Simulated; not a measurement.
Results of a calculation; reference values are marked as such.
Lr, 103 electrons, occupied as [Rn] 5f13 6d3 7s1 (not the ground configuration).

Level of theory: scalar-relativistic Kohn-Sham, PBE, spin-polarised, spherical densities, point nucleus; open shells are filled with parallel spins first (spin-orbit coupling, left out, can overturn this in heavy ions) (a radial shooting solver on a logarithmic mesh with Libxc functionals).

Energy parts (eV):
total: -1021752.94
kinetic: 1280327.92
electron-nucleus: -2659133.52
Hartree: 372903.87
exchange-correlation: -15851.21

Orbitals (lengths in bohr, moments of r in powers of bohr):
| orbital | occ. | eigenvalue (eV) | <r> | <r^4> | <1/r> |
|---|---|---|---|---|---|
| 1s up | 1 | -154355.8 | 0.01138 | 1.031e-07 | 154.8 |
| 1s down | 1 | -154355.8 | 0.01138 | 1.031e-07 | 154.8 |
| 2s up | 1 | -30205.03 | 0.04776 | 0.00001330 | 36.47 |
| 2s down | 1 | -30204.99 | 0.04776 | 0.00001330 | 36.47 |
| 2p up | 3 | -23831.75 | 0.04634 | 0.00001404 | 27.99 |
| 2p down | 3 | -23831.71 | 0.04634 | 0.00001404 | 27.99 |
| 3s up | 1 | -7892.816 | 0.1238 | 0.0004692 | 13.22 |
| 3s down | 1 | -7892.639 | 0.1238 | 0.0004691 | 13.22 |
| 3p up | 3 | -6170.354 | 0.1312 | 0.0006260 | 10.90 |
| 3p down | 3 | -6170.163 | 0.1312 | 0.0006260 | 10.90 |
| 3d up | 5 | -4952.165 | 0.1202 | 0.0004932 | 9.951 |
| 3d down | 5 | -4951.998 | 0.1202 | 0.0004932 | 9.951 |
| 4s up | 1 | -2141.420 | 0.2653 | 0.008988 | 5.788 |
| 4s down | 1 | -2141.283 | 0.2653 | 0.008988 | 5.788 |
| 4p up | 3 | -1582.775 | 0.2917 | 0.01350 | 4.888 |
| 4p down | 3 | -1582.660 | 0.2917 | 0.01350 | 4.888 |
| 4d up | 5 | -1118.438 | 0.3012 | 0.01650 | 4.402 |
| 4d down | 5 | -1118.306 | 0.3012 | 0.01650 | 4.402 |
| 4f up | 7 | -658.1140 | 0.2897 | 0.01620 | 4.060 |
| 4f down | 7 | -657.9240 | 0.2897 | 0.01619 | 4.060 |
| 5s up | 1 | -505.2105 | 0.5342 | 0.1416 | 2.695 |
| 5s down | 1 | -504.6660 | 0.5340 | 0.1415 | 2.696 |
| 5p up | 3 | -324.7018 | 0.6099 | 0.2470 | 2.261 |
| 5p down | 3 | -324.0466 | 0.6098 | 0.2467 | 2.262 |
| 5d up | 5 | -163.1434 | 0.7003 | 0.4628 | 1.907 |
| 5d down | 5 | -162.4178 | 0.7000 | 0.4618 | 1.908 |
| 5f up | 7 | -15.9019 | 0.9691 | 2.699 | 1.369 |
| 5f down | 6 | -14.9897 | 0.9620 | 2.543 | 1.376 |
| 6s up | 1 | -74.3737 | 1.162 | 3.279 | 1.151 |
| 6s down | 1 | -73.3987 | 1.158 | 3.225 | 1.154 |
| 6p up | 3 | -32.2773 | 1.491 | 9.644 | 0.8692 |
| 6p down | 3 | -30.8945 | 1.478 | 9.252 | 0.8773 |
| 6d up | 3 | -2.4310 | 2.882 | 231.5 | 0.4570 |
| 7s up | 1 | -6.1097 | 3.301 | 241.5 | 0.3789 |

The highest occupied level is 6d up at -2.431 eV. Summed over all electrons, <r^2> = 87.86 bohr^2, which gives a Langevin (diamagnetic) susceptibility term of -69.6 x 10^-6 cm^3/mol. The density falls to 0.001 e/bohr^3 at r = 4.92 bohr.

Time and hardware: the run behind this took 0.4 s (wall time) on one thread (processor not recorded).
